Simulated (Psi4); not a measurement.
acetic acid (C2H4O2), singlet, geometry from GFN2-xTB, with bond 7-5 at 1.3 times its length. Base run: SVWN/def2-SVP in Psi4 1.11.

Input for Psi4:
```
memory 2 GB

molecule {
0 1
C    -0.00315599    0.15499744    0.00211695
O     0.17039265    1.34242476    0.01690963
O    -1.22753391   -0.39207402    0.00355055
H    -1.90744240    0.29943580    0.01779441
C     1.07040744   -0.89412184   -0.01979608
H     2.04770176   -0.42261924   -0.02046975
H     0.93080730   -1.72638675    1.11400971
H     0.95033928   -1.51055050   -0.90729357
}

set {
  basis def2-svp
}

energy('svwn')
print_variables()
```

The base run was repeated with changes; each row names its change, and settings that it needs were set with it.

```json
[
 {"change": "base", "ΔE vs base (mEh)": "0.000", "SCF cycles": "10", "grid points": "172408", "basis functions": "76"},
 {"change": "e_convergence = 1e-10", "ΔE vs base (mEh)": "0.000", "SCF cycles": "12", "grid points": "172408", "basis functions": "76"},
 {"change": "scf_type = disk_df", "ΔE vs base (mEh)": "0.000", "SCF cycles": "10", "grid points": "172408", "basis functions": "76"},
 {"change": "df_basis_scf = cc-pvqz-jkfit", "ΔE vs base (mEh)": "0.043", "SCF cycles": "10", "grid points": "172408", "basis functions": "76"},
 {"change": "basis_guess = true", "ΔE vs base (mEh)": "0.000", "SCF cycles": "7", "grid points": "172408", "basis functions": "76"},
 {"change": "scf_type = direct", "ΔE vs base (mEh)": "0.097", "SCF cycles": "12", "grid points": "172408", "basis functions": "76"},
 {"change": "scf_type = pk", "ΔE vs base (mEh)": "0.097", "SCF cycles": "10", "grid points": "172408", "basis functions": "76"},
 {"change": "guess = core", "ΔE vs base (mEh)": "0.000", "SCF cycles": "15", "grid points": "172408", "basis functions": "76"},
 {"change": "diis_max_vecs = 3", "ΔE vs base (mEh)": "0.000", "SCF cycles": "16", "grid points": "172408", "basis functions": "76"},
 {"change": "cholesky_tolerance = 1e-6 (with scf_type cd)", "ΔE vs base (mEh)": "0.090", "SCF cycles": "10", "grid points": "172408", "basis functions": "76"},
 {"change": "scf_initial_accelerator = none", "ΔE vs base (mEh)": "0.000", "SCF cycles": "10", "grid points": "172408", "basis functions": "76"},
 {"change": "guess = modhuckel", "ΔE vs base (mEh)": "0.000", "SCF cycles": "11", "grid points": "172408", "basis functions": "76"},
 {"change": "guess = huckel", "ΔE vs base (mEh)": "0.000", "SCF cycles": "11", "grid points": "172408", "basis functions": "76"}
]
```
